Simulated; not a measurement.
`FC(F)(F)C1=CC(C(F)(F)F)=[O+][Zn-]([Cl])[O]1` + `F[SiH2][SiH](Cl)Cl` → `[F][Zn-]1[O]C(C(F)(F)F)=CC(C(F)(F)F)=[O+]1` + `Cl[SiH2][SiH](Cl)Cl` at 298.15 K and 1 bar (redistribution).

Calculated with an electronic-structure code (gas phase, PBE0-D4/def2-TZVP geometries, no zero-point term in ΔE). CBS: MP2 limit from def2 TZ/QZ plus the TZ coupled-cluster correction, frozen cores. Scalar relativity is left out up to krypton. Each species was taken in one conformer, which may not be the lowest.

| species | CCSD(T)/CBS energy (Eh) | H − E (kJ/mol) | S (J/(mol·K)) |
| --- | --- | --- | --- |
| `FC(F)(F)C1=CC(C(F)(F)F)=[O+][Zn-]([Cl])[O]1` | -3178.21291 | 222.5 | 547.4 |
| `F[SiH2][SiH](Cl)Cl` | -1599.46845 | 108.2 | 378.4 |
| `[F][Zn-]1[O]C(C(F)(F)F)=CC(C(F)(F)F)=[O+]1` | -2818.20073 | 223.5 | 537.4 |
| `Cl[SiH2][SiH](Cl)Cl` | -1959.44429 | 105.9 | 390.2 |

H − E and S are ideal-gas, rigid-rotor, harmonic terms from PBE0-D4/def2-TZVP, for one conformer and one mirror image of each species. 1 Eh = 2625.50 kJ/mol, R = 8.31446 J/(mol·K).

**Question.** By hand: ΔE, ΔH, ΔS and ΔG.

**Answer.** ΔE = (-2818.20073) + (-1959.44429) − (-3178.21291) − (-1599.46845) = 0.03634 Eh = 95.4 kJ/mol. Δ(H − E) = 223.5 + 105.9 − 222.5 − 108.2 = -1.3, so ΔH = 94.1 kJ/mol. ΔS = 537.4 + 390.2 − 547.4 − 378.4 = 1.8 J/(mol·K). ΔG = 94.1 − 298.15 × (1.8)/1000 = 93.6 kJ/mol.

**Question.** By hand: the equilibrium constant, and the temperature at which ΔG would vanish if ΔH and ΔS stayed fixed.

**Answer.** log₁₀ K = −ΔG/(RT ln 10) = -16.4. ΔG = 0 at ΔH/ΔS = 52278 K, far beyond where these terms or the molecules hold.

The number of gas molecules stays the same, so ΔS is small and ΔH decides. A doubt of 5 kJ/mol in ΔE shifts log₁₀ K by 0.9 here. Other conformers and mirror images would add mixing entropy, several J/(mol·K) or more a flexible species. Modes under 60 cm⁻¹, often nearly free rotors, make the harmonic entropy too high. These are equilibria of isolated gas molecules and say nothing of rates. Largest T1 diagnostic: 0.016 (customary marks: 0.02 for closed shells, 0.045 for open ones).

Wall times of runs on species here (8 to 16 atoms): PBE0-D4/def2-TZVP relaxation (4 runs), 16 to 77 s each on 4 to 11 threads, plus one NVIDIA H100 GPU for 2 of the runs; PBE0-D4/def2-TZVP vibrational analysis (4 runs), 85 s to 2.5 min each on 4 to 11 threads, plus one NVIDIA H100 GPU for 2 of the runs. They ran on various AMD EPYC and Intel Xeon processors (where recorded). Some hosts were shared with other jobs. The program was a development build.
